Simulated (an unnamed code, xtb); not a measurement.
# C2H4CuFSi: 11 structures ranked

11 gas-phase structures of C2H4CuFSi, found in a search over its isomers (lower ones may exist). Each was relaxed with GFN2-xTB; where two conformers were screened, the lower at r2SCAN-D4/def2-SVP is listed:

A. `F[Si@H]1C[C@@H]1[Cu]`, a singlet
B. `C/[C]([Cu])=[SiH]/F`, a singlet
C. `C=[C]([Cu])[SiH2]F`, a singlet
D. `F[SiH2]/C=[CH]/[Cu]`, a singlet
E. `C/C=[Si](/F)[Cu]`, a singlet
F. `F[SiH2]/C=[CH]\[Cu]`, a singlet
G. `F[Si]1([Cu])CC1`, a singlet
H. a singlet given by its coordinates
I. `F[Si@@H]1C[C@@H]1[Cu]`, a singlet
J. `C/C=[Si](\F)[Cu]`, a singlet
K. `C=C[Si@H](F)[Cu]`, a singlet

H (Å):

| atom | x (Å) | y (Å) | z (Å) |
| --- | --- | --- | --- |
| C | 2.0537 | 1.1900 | -0.1023 |
| C | 0.9583 | 1.0932 | 0.6504 |
| Cu | -0.8156 | 0.3307 | 0.2032 |
| F | -2.9986 | -1.3384 | -1.8982 |
| Si | -2.7852 | -0.3811 | -0.5948 |
| H | 2.9895 | 1.6075 | 0.2559 |
| H | -4.2516 | -0.2431 | -0.4081 |
| H | 2.0797 | 0.8623 | -1.1344 |
| H | 1.1149 | 1.4978 | 1.6648 |

Close contacts (Å): C1–C2 1.33, C2–Cu3 1.98, Cu3–Si5 2.24, F4–Si5 1.63, C1–H6 1.09, C1–H8 1.08, C2–H9 1.10, Si5–H7 1.48.

**Question.** Make a reasoned guess at their ranking by r2SCAN-D4/def2-SVP single-point energy.

**Answer.** Calculated order at r2SCAN-D4/def2-SVP: K (0.000), G (0.123), F (0.467), J (0.548), C (0.555), D (0.617), E (0.630), I (0.899), A (0.916), H (1.218), B (1.582) eV. Less than 1 kcal/mol parts J and C; D and E; I and A, so the order within those pairs means little.

Energies above the lowest of each column, in eV; the last columns are at BLYP-D3(BJ)/def2-SVP geometries and were run for some of them only (a dash: not run or not comparable):

```
structure  GFN2-xTB  HF/STO-3G  r2SCAN-D4/def2-SVP  BLYP-D3(BJ)/def2-SVP  CCSD(T)/def2-SVP + ΔMP2/def2-TZVPP
        K     0.319      1.195               0.000                 0.000                               0.000
        G     0.562      1.056               0.123                 0.444                               0.326
        F     0.743      0.000               0.467                 0.546                                   –
        J     0.637      2.054               0.548                 0.620                                   –
        C     0.792      0.434               0.555                 0.510                                   –
        D     0.822      0.452               0.617                     –                                   –
        E     0.575      2.081               0.630                     –                                   –
        I     1.537      0.742               0.899                     –                                   –
        A     1.616      0.752               0.916                     –                                   –
        H     0.000      2.085               1.218                     –                                   –
        B     1.533      1.574               1.582                     –                                   –
```

CCSD(T)/def2-SVP + ΔMP2/def2-TZVPP puts K lowest of those it was run on; GFN2-xTB picks H, HF/STO-3G picks F. Flexible structures stand in one conformer each, not always the lowest. Frequencies (BLYP-D3(BJ)/def2-SVP) were run for G, K alone. Large T1 diagnostics make some coupled-cluster values less sure. ΔMP2 is the change of the MP2 energy from the smaller to the larger basis.

Over these structures GFN2-xTB departs from r2SCAN-D4/def2-SVP by 0.329 eV on average once a common shift is removed. The r2SCAN-D4/def2-SVP energy: about 1.8 s on a shared host (unnamed code).

Hardware for the timed runs behind this: 2 threads of Intel Xeon 6975P-C (Granite Rapids). The machines were shared, and the unnamed code was a development build.
